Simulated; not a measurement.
The same group exchange along the group B, Al, Ga, In.

Computed with an electronic-structure code on PBE0-D4/def2-TZVP structures; ΔE is electronic, products minus reactants. CCSD(T)/CBS is the MP2 limit (def2-TZVPP, def2-QZVPP) plus CCSD(T) − MP2 in def2-TZVPP, frozen cores. This one scheme is used for every species. Functionals use def2-TZVPP. def2 core potentials past Kr. For Ga, Ge, In outer-core shells are correlated without core-valence functions, which leaves a few kJ/mol of doubt a bond. Scalar relativity is left out up to krypton. One conformer a species, not always the lowest.

```
                                                                                           reaction  ωB97X-V (kJ/mol)  ωB97M-V (kJ/mol)  CCSD(T)/CBS(def2) (kJ/mol)
                  `BC[SiH2][SiH3]` + `[GeH3][SiH2][GeH3]` → `[SiH3][SiH2][GeH2][SiH2][GeH3]` + `BC`               -19               -17                         -21
`[AlH2][CH2][SiH2][SiH3]` + `[GeH3][SiH2][GeH3]` → `[SiH3][SiH2][GeH2][SiH2][GeH3]` + `[CH3][AlH2]`               -16               -13                         -19
`[SiH3][SiH2][CH2][GaH2]` + `[GeH3][SiH2][GeH3]` → `[SiH3][SiH2][GeH2][SiH2][GeH3]` + `[CH3][GaH2]`               -22               -21                         -23
`[SiH3][SiH2][CH2][InH2]` + `[GeH3][SiH2][GeH3]` → `[SiH3][SiH2][GeH2][SiH2][GeH3]` + `[CH3][InH2]`               -19               -16                         -13
```

Largest T1 diagnostic: 0.014, for `[SiH3][SiH2][CH2][InH2]`.

Wall-clock times of runs on species here (7 to 17 atoms): PBE0-D4/def2-TZVPP single point (10 runs), 1.2 to 7 s each on 2 to 4 threads, plus one NVIDIA H100 GPU for one of the runs; CCSD(T)/def2-QZVPP single point (2 runs), 6.5 s to 6.2 min each on 2 threads, plus one NVIDIA H100 GPU for one of the runs. They ran on various AMD EPYC, Arm Neoverse and Intel Xeon processors (where recorded). Some hosts and some GPUs were shared, and the program was a development build.
